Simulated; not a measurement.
Gas-phase electronic energies from the program, PBE0-D4/def2-TZVP geometries. CCSD(T)/CBS adds triple-zeta CCSD(T) − MP2 to the extrapolated MP2 energy (def2 sets, frozen cores). DFT in def2-TZVPP. B3LYP here is the variant with VWN-RPA as its local correlation; programs differ in this. Each species was taken in one conformer, which may not be the lowest.

Consider the redistribution: `S[SiH](S)Cl` + `O[Si](O)(O)CF` → `FC[SiH](S)Cl` + `O[Si](O)(O)S`.

| level | ΔE (kJ/mol) | difference from CCSD(T)/CBS |
| --- | --- | --- |
| PBE-D4 | -0.6 | -0.9 |
| B2PLYP | -0.2 | -0.5 |
| PBE | -0.7 | -1.0 |
| B3LYP | -0.3 | -0.6 |
| MP2/def2-TZVPP | -0.5 | -0.8 |
| SCS-MP2/def2-TZVPP | -0.8 | -1.1 |
| MP2/def2-QZVPP | 0.4 | 0.1 |
| SCS-MP2/def2-QZVPP | 0.0 | -0.3 |
| MP2/CBS(def2) | 1.1 | 0.8 |
| CCSD/CBS(def2) | 0.1 | -0.2 |
| CCSD(T)/CBS | 0.3 | 0 |

Largest T1 diagnostic among the species: 0.012.

CCSD(T)/CBS has its own doubt, a few kJ/mol and more with outer-core shells, so smaller differences from it don't rank the levels.

Wall times of runs on species here (7 to 11 atoms): PBE-D4/def2-TZVPP single point (4 runs), 2.4 to 4 s each; PBE0-D4/def2-TZVP vibrational analysis (2 runs), 2.6 to 3.1 min each. They ran on 2 to 4 threads of Arm Neoverse V1 (where recorded). Some hosts were shared with other jobs. The program was a development build.
